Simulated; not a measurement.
Calculated with an electronic-structure code (gas phase, PBE0-D4/def2-TZVP geometries, no zero-point term in ΔE). CCSD(T)/CBS is the MP2 limit (def2-TZVPP, def2-QZVPP) plus CCSD(T) − MP2 in def2-TZVPP, frozen cores. Functionals use def2-TZVPP. One conformer a species, not always the lowest.

Reaction (ligand exchange at a B–O bond): `BOB[SiH2][AlH2]` + `C[SiH](S)Cl` → `BS[SiH](C)Cl` + `OB[SiH2][AlH2]`

(1) Is it downhill or uphill in electronic energy at CCSD(T)/CBS, and by how much? (An estimate is asked.)

(2) What do these levels give: PBE0-D4, r2SCAN0-D4, B2PLYP, PBE, revPBE, BLYP, r2SCAN, CAM-B3LYP, LC-ωPBE, CCSD/def2-TZVPP, MP2/def2-QZVPP, SCS-MP2/def2-QZVPP? (Best estimate.)

Largest T1 diagnostic among the species: 0.017.

Results:

(1) The calculation gave: Uphill: ΔE = +20.0 kJ/mol.

(2) The program gave: PBE0-D4 18.7, r2SCAN0-D4 22.1, B2PLYP 27.2, PBE 21.7, revPBE 21.5, BLYP 36.3, r2SCAN 23.2, CAM-B3LYP 35.6, LC-ωPBE 22.7, CCSD/def2-TZVPP 21.5, MP2/def2-QZVPP 16.1, SCS-MP2/def2-QZVPP 21.3 kJ/mol.

Leaving LDA and LC-ωPBE aside and taking each functional with its dispersion term where it has one, the values, not all of them listed here, spread over 17.5 kJ/mol, from revPBE-D4 to CAM-B3LYP-D4. LDA lies +4.2 kJ/mol from PBE without D4. In def2-TZVPP, CCSD(T) changes the Hartree–Fock value by −21.0 kJ/mol (the triples alone add −3.6 kJ/mol) and MP2 changes it by −24.6 kJ/mol. At CCSD(T), def2-SVP lies +5.7 kJ/mol from the extrapolated value and def2-TZVPP −2.1 kJ/mol.

Wall times of runs on species here (9 to 12 atoms): revPBE-D4/def2-TZVPP single point (4 runs), 1 to 2.1 s each; CCSD(T)/def2-SVP single point (4 runs), 1.4 to 3.2 s each; B3LYP-D4/def2-TZVPP single point (4 runs), 2.3 to 6.5 s each; PBE0-D4/def2-TZVP vibrational analysis (4 runs), 63 s to 2.3 min each. They ran on 2 to 4 threads of AMD EPYC 9B45 or Arm Neoverse V2 (where recorded). Some hosts were shared with other jobs. The program was a development build.
